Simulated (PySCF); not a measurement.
**[Er(C6H6)2]3+: from a saddle point downhill**

PySCF 2.14.0, RKS BP86, Er lcecp-1-SVP with ECP57, C def2-SVP, H def2-SVP; non-relativistic Hamiltonian with scalar-relativistic core potentials where named; density fitting; no spin-orbit coupling. Relaxed within the symmetry of its start, the geometry (D6d) is

```xyz
25

Er    0.0000    0.0000    0.0000
C     1.3755    0.3686    2.3776
C     0.3686    1.3755    2.3776
C    -1.0070    1.0070    2.3776
C    -1.3755   -0.3686    2.3776
C    -0.3686   -1.3755    2.3776
C     1.0070   -1.0070    2.3776
H     2.4430    0.6546    2.4277
H     0.6546    2.4430    2.4277
H    -1.7884    1.7884    2.4277
H    -2.4430   -0.6546    2.4277
H    -0.6546   -2.4430    2.4277
H     1.7884   -1.7884    2.4277
C     1.3755   -0.3686   -2.3776
C     0.3686   -1.3755   -2.3776
C    -1.0070   -1.0070   -2.3776
C    -1.3755    0.3686   -2.3776
C    -0.3686    1.3755   -2.3776
C     1.0070    1.0070   -2.3776
H     2.4430   -0.6546   -2.4277
H     0.6546   -2.4430   -2.4277
H    -1.7884   -1.7884   -2.4277
H    -2.4430    0.6546   -2.4277
H    -0.6546    2.4430   -2.4277
H     1.7884    1.7884   -2.4277
```

and its lowest harmonic modes are -49, -49, 12, 151, 151, 164 cm⁻¹ (negative: unstable). It was moved along the lowest mode and relaxed again.

Where does it end, and how much lower?

In C1, 0.121 eV lower, after 18 steps:
```xyz
25

Er    0.0897    0.5847    0.0001
C     1.3503    0.2132    2.4246
C     0.3355    1.1775    2.6880
C    -1.0350    0.8345    2.5099
C    -1.3911   -0.4708    2.0664
C    -0.3764   -1.4346    1.8044
C     0.9950   -1.0913    1.9799
H     2.4122    0.4660    2.6061
H     0.6096    2.1773    3.0751
H    -1.8248    1.5693    2.7569
H    -2.4573   -0.7503    1.9765
H    -0.6553   -2.4651    1.5200
H     1.7811   -1.8532    1.8252
C     1.3571   -0.4910   -2.1966
C     0.3585   -1.4384   -1.8365
C    -1.0188   -1.0746   -1.8844
C    -1.3948    0.2348   -2.2948
C    -0.3951    1.1837   -2.6547
C     0.9805    0.8204   -2.6058
H     2.4232   -0.7860   -2.2049
H     0.6490   -2.4722   -1.5761
H    -1.7980   -1.8253   -1.6589
H    -2.4649    0.5032   -2.3773
H    -0.6894    2.1877   -3.0153
H     1.7547    1.5427   -2.9276
```

How do the contacts change?


| contact | saddle (Å) | end (Å) |
| --- | --- | --- |
| Er1–C4 (C6H6) | 2.771 | 2.762 |
| Er1–C16 (C6H6) | 2.771 | 2.745 |
| Er1–C7 (C6H6) | 2.771 | 2.747 |


No frequency check is given for the end, and other unstable modes may remain.

An lcecp potential fixes the number of 4f electrons, so in runs with it no electron can move into or out of that shell.

State: singlet in the valence, with the 4f electrons in the core potential.

Cost: 3 timed runs behind this (inputs of 25 atoms) needed 3.9 to 8.3 min of wall time each, on 8 threads of Arm Neoverse V1. The hosts were shared, so the times are rough.
